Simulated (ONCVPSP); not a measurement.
Th, ONCV: configuration errors across variants

* Element: thorium
* Generator: ONCVPSP 4.0.1
* Type: optimised norm-conserving Vanderbilt (ONCV)
* Functional: PBE
* Relativity: fully relativistic
* Frozen core: [Xe] 4f14
* Valence charge: 22
* Reference configuration: 5d10 6s2 6p6 6d2 7s2
* Partial waves: 6s+7s: rc 2.45 bohr, ncon 3, nbas 7, qcut 6 1/bohr, 2 projectors; 6p: rc 2.55 bohr, ncon 4, nbas 7, qcut 6.5 1/bohr, 2 projectors, debl 2.7 Ha; 5d+6d: rc 1.55 bohr, ncon 3, nbas 8, qcut 11.7 1/bohr, 2 projectors; f scattering state at 0.02 Ha: rc 2.70 bohr, ncon 4, nbas 7, qcut 4.5 1/bohr, 1 projector
* Local potential: polynomial inside 1.40 bohr (lpopt 1, dvloc0 3 Ha)
* Core correction: Teter function, fcfact 4.5, rcfact 1.1

Open shells are filled in proportion to 2j + 1.

In the f channel the program set the typed energies aside and used -0.125 Ha (j = l + 1/2; the other j can differ).

All-electron excitation energies from the reference (eV): (1) 5d10 6s2 6p6 6d2 7s1 6.890; (2) 5d10 6s2 6p6 6d2 7s0 19.067; (3) 5d10 6s2 6p6 6d1 7s0 37.837; (4) 5d10 6s2 6p6 6d1 7s2 6.188.

3 further variants failed, have other tests or too few solved ones, and are left out.

Errors AE − PS in meV (a dash: test not solved or not reliable):

| change | (1) | (2) | (3) | (4) | bound ghosts | GHOST(+) flags above zero |
| --- | --- | --- | --- | --- | --- | --- |
| base | -0.2 | -1.5 | -1.1 | 0.0 | none | s, p3/2 |
| all radii but the core radius scaled by about 1.07 (s 2.62, p 2.72, d 1.66, f 2.88 bohr); local potential polynomial inside 1.50 bohr (lpopt 1, dvloc0 3 Ha) | -0.3 | -2.0 | -2.0 | -0.1 | none | s |
| all radii but the core radius scaled by about 1.13 (s 2.76, p 2.88, d 1.74, f 3.04 bohr); local potential polynomial inside 1.58 bohr (lpopt 1, dvloc0 3 Ha) | -0.3 | -2.2 | -1.5 | +0.1 | none | s |
| all radii but the core radius scaled by about 1.20 (s 2.94, p 3.06, d 1.86, f 3.24 bohr); local potential polynomial inside 1.68 bohr (lpopt 1, dvloc0 3 Ha) | -0.4 | -2.8 | -1.6 | +0.2 | none | s |
| all radii but the core radius scaled by about 1.26 (s 3.08, p 3.20, d 1.94, f 3.40 bohr); local potential polynomial inside 1.76 bohr (lpopt 1, dvloc0 3 Ha) | -0.6 | -3.7 | -2.7 | 0.0 | none | none |

Question: Give the same row for: all radii but the core radius scaled by about 1.32 (s 3.22, p 3.36, d 2.04, f 3.56 bohr); local potential polynomial inside 1.84 bohr (lpopt 1, dvloc0 3 Ha).

Answer: -0.5, -2.1, +25, +4.6; bound ghosts: none; GHOST(+) flags above zero: p3/2.

Timing: 6 timed runs behind this needed 8.2 to 9.7 s of wall time each (median 8.9 s), on one thread (processor not recorded).
